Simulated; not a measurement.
The gradient vanishes at this geometry of SiF3(OH) (point group Cs).

```xyz
6

Si     0.1424    -0.3104     0.1165
F     -0.1499    -1.0802     1.4475
F     -0.1737    -1.2590    -1.0967
F      1.6786     0.0165     0.0480
O     -0.7655     1.0122     0.1115
H     -0.7319     1.6211    -0.6269
```
Charge 0, spin multiplicity 1.

Question: Is this stationary point a minimum or a saddle point for PBE0/def2-TZVP, restricted as run? Give the evidence from the Hessian.

Answer: Minimum. Modes (cm⁻¹): 138, 267, 281, 367, 381, 389 (the lowest ones).
